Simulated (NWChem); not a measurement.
```json
[
 {"": "A", "SMILES": "OB1CN=CO1", "formula": "C2H4BNO2", "geometry optimised at": "PBE0/def2-SVP"},
 {"": "B", "SMILES": "CB(O)OC#N", "formula": "C2H4BNO2", "geometry optimised at": "PBE0/def2-SVP"},
 {"": "C", "SMILES": "COBN=C=O", "formula": "C2H4BNO2", "geometry optimised at": "PBE0/def2-SVP"},
 {"": "D", "SMILES": "C=C(F)B(N)F", "formula": "C2H4BF2N", "geometry optimised at": "B3LYP/6-31G* (spherical d)"}
]
```

### Question
Rank by dipole moment, lowest first, as NWChem gives it at PW6B95/def2-SVP. Flexible species stand in one conformer each, which need not be the lowest.

### Answer
A (2.03 D), B (2.72 D), C (3.24 D), D (3.77 D)
